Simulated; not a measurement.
`CN[SiH2]F` + `[AlH2][SH]` → `F[SiH2][S][AlH2]` + CH₃NH₂ at 500 K and 1 bar (ligand exchange at the Si–N bond).

Calculated with an electronic-structure code (gas phase, PBE0-D4/def2-TZVP geometries, no zero-point term in ΔE). CBS: MP2 limit from def2 TZ/QZ plus the TZ coupled-cluster correction, frozen cores. This one scheme is used for every species. Each species was taken in one conformer, which may not be the lowest.

```tsv
species	CCSD(T)/CBS energy (Eh)	H − E (kJ/mol)	S (J/(mol·K))
`CN[SiH2]F`	-485.32263	236.7	372.4
`[AlH2][SH]`	-641.61836	86.7	303.7
`F[SiH2][S][AlH2]`	-1031.18703	139.3	408.3
CH₃NH₂	-95.75281	191.8	270.3
```

H − E and S are ideal-gas, rigid-rotor, harmonic terms from PBE0-D4/def2-TZVP, for one conformer and one mirror image of each species. 1 Eh = 2625.50 kJ/mol, R = 8.31446 J/(mol·K).

By hand: ΔE, ΔH, ΔS and ΔG.

ΔE = (-1031.18703) + (-95.75281) − (-485.32263) − (-641.61836) = 0.00115 Eh = 3.0 kJ/mol. Δ(H − E) = 139.3 + 191.8 − 236.7 − 86.7 = 7.7, so ΔH = 10.7 kJ/mol. ΔS = 408.3 + 270.3 − 372.4 − 303.7 = 2.5 J/(mol·K). ΔG = 10.7 − 500 × (2.5)/1000 = 9.4 kJ/mol.

By hand: the equilibrium constant, and the temperature at which ΔG would vanish if ΔH and ΔS stayed fixed.

log₁₀ K = −ΔG/(RT ln 10) = -1.0. ΔG = 0 at ΔH/ΔS = 4280 K, far beyond where these terms or the molecules hold.

The number of gas molecules stays the same, so ΔS is small and ΔH decides. A doubt of 5 kJ/mol in ΔE shifts log₁₀ K by 0.5 here. Other conformers and mirror images would add mixing entropy, several J/(mol·K) or more a flexible species. Modes under 60 cm⁻¹, often nearly free rotors, make the harmonic entropy too high. These are equilibria of isolated gas molecules and say nothing of rates. Largest T1 diagnostic: 0.012 (customary marks: 0.02 for closed shells, 0.045 for open ones).

Wall times of runs on species here (5 to 10 atoms): PBE0-D4/def2-TZVP relaxation (4 runs), 4.4 to 48 s each; PBE0-D4/def2-TZVP vibrational analysis (4 runs), 25 s to 3.2 min each. They ran on 2 threads of AMD EPYC 7R13 or Arm Neoverse V1 (where recorded). Some hosts were shared, and the program was a development build.
